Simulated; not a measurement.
Ideal-gas functions of `OB[TeH]` at 500 K and 1 bar, from a frequency run at PBE0-D4/def2-TZVP.

Molar mass 157.44 g/mol, point group Cs (symmetry number 1), electronic degeneracy 1, moments of inertia 12.073, 177.971, 190.044 u Å². Harmonic wavenumbers (cm⁻¹, unscaled): 244, 253, 517, 565, 633, 824, 984, 1142, 1334, 2173, 2653, 3876.

Use S(trans) = R[1.5 ln M + 2.5 ln T − 1.1517]; rotational temperatures θ = 24.2544 K / I; S(rot) = R[ln(√π/σ · √(T³/θAθBθC)) + 1.5]; for each mode x = 1.438777 ν̃/T, S = R[x/(eˣ − 1) − ln(1 − e⁻ˣ)] and H = RT x/(eˣ − 1); 1 cm⁻¹ = 0.0119627 kJ/mol; R = 8.31446 J/(mol·K).

By hand: the entropy, in J/(mol·K).

Translation 182.7. Rotation: θ = 2.009, 0.1363, 0.1276 K, giving 108.7. Vibration, mode by mode: 11.42, 11.13, 5.74, 5.13, 4.39, 2.85, 1.98, 1.38, 0.88, 0.12, 0.03, 0.00, in all 45.1. Electronic 0.0. Sum 336.5 J/(mol·K).

By hand: H − E and G − E in kJ/mol, counted from the electronic energy.

Zero-point energy ½ × 15198 × 0.0119627 = 90.9; thermal vibration 13.3; translation, rotation and pV give 4 RT = 16.6. H − E = 120.8 kJ/mol, and G − E = 120.8 − 500 × 336.5/1000 = -47.4 kJ/mol.

Vibration gives 13 % of the entropy. The sum counts one conformer and one mirror image; others add a mixing term.

Wall times of runs on this molecule (6 atoms): PBE0-D4/def2-TZVP relaxation, 80 s; PBE0-D4/def2-TZVP vibrational analysis, 1.7 min. They ran on 2 threads of Intel Xeon at 2.5 GHz. The hosts were shared with other jobs. The program was a development build.
